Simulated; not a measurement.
The numbers below are computed, except where a source is named.
All-electron atom: Lu4+ in [Xe] 4f11 6p2 (not the ground configuration).

Level of theory: scalar-relativistic Kohn-Sham, PBE, spin-polarised, spherical densities, point nucleus; open shells are filled with parallel spins first (spin-orbit coupling, left out, can overturn this in heavy ions) (a radial shooting solver on a logarithmic mesh with Libxc functionals).

Energy parts (hartree):
| part | energy |
|---|---|
| total | -14557.2237 |
| kinetic | 15910.3037 |
| electron-nucleus | -35688.8675 |
| Hartree | 5518.3464 |
| exchange-correlation | -297.0063 |

Orbitals (lengths in bohr, moments of r in powers of bohr; <r^-3> diverges for s and p1/2):
[
 {"orbital": "1s up", "occ.": "1", "eigenvalue (hartree)": "-2327.129", "<r^-3>": "-"},
 {"orbital": "1s down", "occ.": "1", "eigenvalue (hartree)": "-2327.128", "<r^-3>": "-"},
 {"orbital": "2s up", "occ.": "1", "eigenvalue (hartree)": "-398.5919", "<r^-3>": "-"},
 {"orbital": "2s down", "occ.": "1", "eigenvalue (hartree)": "-398.5894", "<r^-3>": "-"},
 {"orbital": "2p up", "occ.": "3", "eigenvalue (hartree)": "-350.9657", "<r^-3>": "16860"},
 {"orbital": "2p down", "occ.": "3", "eigenvalue (hartree)": "-350.9631", "<r^-3>": "16860"},
 {"orbital": "3s up", "occ.": "1", "eigenvalue (hartree)": "-92.74683", "<r^-3>": "-"},
 {"orbital": "3s down", "occ.": "1", "eigenvalue (hartree)": "-92.68420", "<r^-3>": "-"},
 {"orbital": "3p up", "occ.": "3", "eigenvalue (hartree)": "-78.45881", "<r^-3>": "3695"},
 {"orbital": "3p down", "occ.": "3", "eigenvalue (hartree)": "-78.39587", "<r^-3>": "3699"},
 {"orbital": "3d up", "occ.": "5", "eigenvalue (hartree)": "-61.30517", "<r^-3>": "482.7"},
 {"orbital": "3d down", "occ.": "5", "eigenvalue (hartree)": "-61.25699", "<r^-3>": "483.3"},
 {"orbital": "4s up", "occ.": "1", "eigenvalue (hartree)": "-20.87853", "<r^-3>": "-"},
 {"orbital": "4s down", "occ.": "1", "eigenvalue (hartree)": "-20.75753", "<r^-3>": "-"},
 {"orbital": "4p up", "occ.": "3", "eigenvalue (hartree)": "-16.16371", "<r^-3>": "855.9"},
 {"orbital": "4p down", "occ.": "3", "eigenvalue (hartree)": "-16.04567", "<r^-3>": "854.3"},
 {"orbital": "4d up", "occ.": "5", "eigenvalue (hartree)": "-10.01545", "<r^-3>": "95.66"},
 {"orbital": "4d down", "occ.": "5", "eigenvalue (hartree)": "-9.89986", "<r^-3>": "95.37"},
 {"orbital": "4f up", "occ.": "7", "eigenvalue (hartree)": "-3.20050", "<r^-3>": "16.12"},
 {"orbital": "4f down", "occ.": "4", "eigenvalue (hartree)": "-3.08946", "<r^-3>": "15.97"},
 {"orbital": "5s up", "occ.": "1", "eigenvalue (hartree)": "-4.60781", "<r^-3>": "-"},
 {"orbital": "5s down", "occ.": "1", "eigenvalue (hartree)": "-4.55148", "<r^-3>": "-"},
 {"orbital": "5p up", "occ.": "3", "eigenvalue (hartree)": "-3.36855", "<r^-3>": "140.8"},
 {"orbital": "5p down", "occ.": "3", "eigenvalue (hartree)": "-3.32346", "<r^-3>": "138.5"},
 {"orbital": "6p up", "occ.": "2", "eigenvalue (hartree)": "-1.23769", "<r^-3>": "28.51"}
]

The highest occupied level is 6p up at -33.679 eV. Spin moment in Bohr magnetons: 5. The density falls to 0.001 e/bohr^3 at r = 4.21 bohr.

The calculation behind this needed 0.28 s of wall time on one thread (processor not recorded).
